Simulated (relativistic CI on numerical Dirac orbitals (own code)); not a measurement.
Radial parameters of Cf LXIV

These numbers are calculated, not measured: Dirac-Coulomb-Breit CI, KLI orbitals optimised for each configuration, model QED (radiative potential, 1s self-energy scaled to tabulated hydrogen-like ionisation energies), unscaled Slater integrals (own radial code, finite nucleus).

Slater integrals F^k, G^k are unscaled and averaged over j, outside the closed core [Ar] 3d10; ζ comes from projecting the Hamiltonian with its Breit term on Σ l·s of the shell.

- 4s²4p⁵: ζ(4p) = 2.3245e+06 cm⁻¹; <r>(4p) = 0.2754, <r^2>(4p) = 0.08636 (bohr units).
- 4s²4p⁴4d: F^2(4p,4p) = 362820, ζ(4p) = 2.3265e+06, F^2(4p,4d) = 359280, G^1(4p,4d) = 439060, G^3(4p,4d) = 282290, ζ(4d) = 275380 cm⁻¹; <r>(4p) = 0.2754, <r^2>(4p) = 0.08637, <r>(4d) = 0.2744, <r^2>(4d) = 0.08628 (bohr units).
- 4s²4p⁴4f: F^2(4p,4p) = 362670, ζ(4p) = 2.3219e+06, F^2(4p,4f) = 368820, G^2(4p,4f) = 272060, G^4(4p,4f) = 204740, ζ(4f) = 59606 cm⁻¹; <r>(4p) = 0.2756, <r^2>(4p) = 0.08645, <r>(4f) = 0.2496, <r^2>(4f) = 0.07003 (bohr units).

Averages of the first 10 configurations, taken without configuration mixing, which lowers the lowest level and can move excited configurations by several eV; other configurations of the list can lie among them:

```json
{"Configuration": "4s²4p⁵", "Parity": "odd", "States": "6", "Average energy above the lowest level (eV)": "145.5"}
{"Configuration": "4s²4p⁴4d", "Parity": "even", "States": "150", "Average energy above the lowest level (eV)": "590.8"}
{"Configuration": "4s4p⁶", "Parity": "even", "States": "2", "Average energy above the lowest level (eV)": "625.3"}
{"Configuration": "4s²4p⁴4f", "Parity": "odd", "States": "210", "Average energy above the lowest level (eV)": "923.9"}
{"Configuration": "4s4p⁵4d", "Parity": "odd", "States": "120", "Average energy above the lowest level (eV)": "1063.5"}
{"Configuration": "4s4p⁵4f", "Parity": "even", "States": "168", "Average energy above the lowest level (eV)": "1396.8"}
{"Configuration": "4s²4p³4d4f", "Parity": "even", "States": "2800", "Average energy above the lowest level (eV)": "1370.5"}
{"Configuration": "4s4p⁴4d²", "Parity": "even", "States": "1350", "Average energy above the lowest level (eV)": "1506.5"}
{"Configuration": "4p⁶4d", "Parity": "even", "States": "10", "Average energy above the lowest level (eV)": "1552.6"}
{"Configuration": "4p⁶4f", "Parity": "odd", "States": "14", "Average energy above the lowest level (eV)": "1886.1"}
```

Run time: the calculation behind this took 1.6 s of wall time on one thread of Arm Neoverse V2. The host was shared with other jobs, which can slow a run.
